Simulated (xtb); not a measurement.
xtb input (GFN2-xTB):

```bash
xtb mol.xyz --gfn 2 --ohess tight --chrg 0 --uhf 1
```
mol.xyz:
```
7

B     -0.68317250    -0.05381560     0.01737614
N      0.96349184    -0.26822876     0.08379742
H     -1.07528057    -0.81294265    -0.79783010
H     -0.80031955     1.08706564    -0.26620276
H     -1.03526499    -0.31038816     1.08965497
H      1.34702891     0.36344861     0.73754196
H      1.31061946    -0.09064154    -0.89369973
```

Output:

```
-----------------------------------------------------------
     |                   =====================                   |
     |                           x T B                           |
     |                   =====================                   |
     |                         S. Grimme                         |
     |          Mulliken Center for Theoretical Chemistry        |
     |                    University of Bonn                     |
      -----------------------------------------------------------

   xtb is free software: you can redistribute it and/or modify it under
   the terms of the GNU Lesser General Public License as published by
   the Free Software Foundation, either version 3 of the License, or
   (at your option) any later version.

   xtb is distributed in the hope that it will be useful,
   but WITHOUT ANY WARRANTY; without even the implied warranty of
   MERCHANTABILITY or FITNESS FOR A PARTICULAR PURPOSE.  See the
   GNU Lesser General Public License for more details.

   Cite this work as:
   * C. Bannwarth, E. Caldeweyher, S. Ehlert, A. Hansen, P. Pracht,
     J. Seibert, S. Spicher, S. Grimme, WIREs Comput. Mol. Sci., 2020, 11,
     e01493. DOI: 10.1002/wcms.1493

   for GFN2-xTB:
   * C. Bannwarth, S. Ehlert and S. Grimme., J. Chem. Theory Comput., 2019,
     15, 1652-1671. DOI: 10.1021/acs.jctc.8b01176
   for GFN1-xTB:
   * S. Grimme, C. Bannwarth, P. Shushkov, J. Chem. Theory Comput., 2017,
     13, 1989-2009. DOI: 10.1021/acs.jctc.7b00118
   for GFN0-xTB:
   * P. Pracht, E. Caldeweyher, S. Ehlert, S. Grimme, ChemRxiv, 2019, preprint.
     DOI: 10.26434/chemrxiv.8326202.v1
   for GFN-FF:
   * S. Spicher and S. Grimme, Angew. Chem. Int. Ed., 2020, 59, 15665-15673.
     DOI: 10.1002/anie.202004239

   for ALPB and GBSA implicit solvation:
   * S. Ehlert, M. Stahn, S. Spicher, S. Grimme, J. Chem. Theory Comput.,
     2021, 17, 4250-4261. DOI: 10.1021/acs.jctc.1c00471

   for ddCOSMO and CPCM-X implicit solvation:
   * M. Stahn, S. Ehlert, S. Grimme, J. Phys. Chem. A,
     2023, XX, XXXX-XXXX. DOI: 10.1021/acs.jpca.3c04382

   for DFT-D4:
   * E. Caldeweyher, C. Bannwarth and S. Grimme, J. Chem. Phys., 2017,
     147, 034112. DOI: 10.1063/1.4993215
   * E. Caldeweyher, S. Ehlert, A. Hansen, H. Neugebauer, S. Spicher,
     C. Bannwarth and S. Grimme, J. Chem. Phys., 2019, 150, 154122.
     DOI: 10.1063/1.5090222
   * E. Caldeweyher, J.-M. Mewes, S. Ehlert and S. Grimme, Phys. Chem. Chem. Phys.
     2020, 22, 8499-8512. DOI: 10.1039/D0CP00502A

   for sTDA-xTB:
   * S. Grimme and C. Bannwarth, J. Chem. Phys., 2016, 145, 054103.
     DOI: 10.1063/1.4959605

   in the mass-spec context:
   * V. Asgeirsson, C. Bauer and S. Grimme, Chem. Sci., 2017, 8, 4879.
[...]
   center of mass at/Å    :        0.1779057      -0.0333428      -0.0338588
  moments of inertia/u·Å² :        0.5270019E+01   0.2207664E+02   0.2410410E+02
rotational constants/cm⁻¹ :        0.3198780E+01   0.7635959E+00   0.6993679E+00

 * 6 selected distances

     #   Z          #   Z                                           value/Å
     1   5 B        2   7 N                                       1.4599117 (max)
     1   5 B        3   1 H                                       1.1839849
     1   5 B        4   1 H                                       1.2149175
     1   5 B        5   1 H                                       1.2147546
     2   7 N        6   1 H                                       1.0056310
     2   7 N        7   1 H                                       1.0046441 (min)

 * 3 distinct bonds (by element types)

   Z      Z             #   av. dist./Å        max./Å        min./Å
   1 H    5 B           3     1.2045523     1.2149175     1.1839849
   1 H    7 N           2     1.0051376     1.0056310     1.0046441
   5 B    7 N           1     1.4599117     1.4599117     1.4599117

           -------------------------------------------------
          |               Frequency Printout                |
           -------------------------------------------------
 projected vibrational frequencies (cm⁻¹)
eigval :       -0.00    -0.00     0.00     0.00     0.00     0.00
eigval :      219.39   395.37   705.48   720.32   977.57   990.77
eigval :     1030.81  1065.31  1205.73  1501.45  2089.04  2208.14
eigval :     2529.36  3483.85  3533.04
 reduced masses (amu)
   1:  8.31   2:  7.59   3:  9.81   4:  5.18   5:  9.83   6:  7.20   7:  1.27   8:  3.14
   9:  1.49  10:  3.56  11:  1.77  12:  4.50  13:  5.14  14:  6.64  15:  3.08  16:  2.48
  17:  1.72  18:  1.53  19:  1.70  20:  1.51  21:  2.13
 IR intensities (km·mol⁻¹)
   1:  1.72   2:  2.17   3:  0.68   4: 10.83   5:  3.65   6:  2.23   7: 10.97   8:215.33
   9: 10.89  10:  0.13  11:  2.11  12: 47.01  13: 10.74  14:  4.21  15: 93.66  16: 16.33
Molecule has the following symmetry elements: (sigma)
It seems to be the Cs point group
  17: 21.24  18: 90.46  19:202.15  20:  3.27  21:  2.15
 Raman intensities (Ä⁴*amu⁻¹)
   1:  0.00   2:  0.00   3:  0.00   4:  0.00   5:  0.00   6:  0.00   7:  0.00   8:  0.00
   9:  0.00  10:  0.00  11:  0.00  12:  0.00  13:  0.00  14:  0.00  15:  0.00  16:  0.00
  17:  0.00  18:  0.00  19:  0.00  20:  0.00  21:  0.00
 output can be read by thermo (or use thermo option).
 writing <g98.out> molden fake output.
 recommended (thermochemical) frequency scaling factor: 1.0
           -------------------------------------------------
          |             Thermodynamic Functions             |
           -------------------------------------------------

cs  symmetry found (for desy threshold:  0.10E+00) used in thermo

          ...................................................
          :                      SETUP                      :
          :.................................................:
          :  # frequencies                          15      :
          :  # imaginary freq.                       0      :
          :  linear?                             false      :
          :  only rotor calc.                    false      :
          :  symmetry                               cs      :
          :  rotational number                       1      :
          :  scaling factor                  1.0000000      :
          :  rotor cutoff                   50.0000000 cm⁻¹ :
          :  imag. cutoff                  -20.0000000 cm⁻¹ :
          :.................................................:

    mode    ω/cm⁻¹     T·S(HO)/kcal·mol⁻¹    T·S(FR)/kcal·mol⁻¹   T·S(vib)
   ------------------------------------------------------------------------
       1    219.39    -0.58559 ( 99.73%)    -0.61713 (  0.27%)    -0.58568
   ------------------------------------------------------------------------

   temp. (K)  partition function   enthalpy   heat capacity  entropy
                                   cal/mol     cal/K/mol   cal/K/mol   J/K/mol
 298.15  VIB   1.99                  766.616      6.636      3.935
         ROT  0.405E+04              888.752      2.981     19.486
         INT  0.803E+04             1655.369      9.616     23.420
         TR   0.158E+27             1481.254      4.968     36.099
         TOT                        3136.6225    14.5846    59.5190   249.0274

       T/K    H(0)-H(T)+PV         H(T)/Eh          T*S/Eh         G(T)/Eh
   ------------------------------------------------------------------------
    298.15    0.499853E-02    0.566118E-01    0.282794E-01    0.283324E-01
   ------------------------------------------------------------------------

         :::::::::::::::::::::::::::::::::::::::::::::::::::::
         ::                  THERMODYNAMIC                  ::
         :::::::::::::::::::::::::::::::::::::::::::::::::::::
         :: total free energy          -6.619613064778 Eh   ::
         ::.................................................::
         :: total energy               -6.647945513211 Eh   ::
         :: zero point energy           0.051613311738 Eh   ::
         :: G(RRHO) w/o ZPVE           -0.023280863305 Eh   ::
         :: G(RRHO) contrib.            0.028332448433 Eh   ::
         :::::::::::::::::::::::::::::::::::::::::::::::::::::

optimized geometry written to: xtbopt.xyz

           -------------------------------------------------
          | TOTAL ENERGY               -6.647945513211 Eh   |
          | TOTAL ENTHALPY             -6.591333675335 Eh   |
          | TOTAL FREE ENERGY          -6.619613064778 Eh   |
          | GRADIENT NORM               0.000076143454 Eh/α |
          | HOMO-LUMO GAP              10.651263670299 eV   |
           -------------------------------------------------

------------------------------------------------------------------------
------------------------------------------------------------------------
 total:
Note: The following floating-point exceptions are signalling: IEEE_DENORMAL
normal termination of xtb
 SCF:
 ANC optimizer:
 analytical hessian:
```
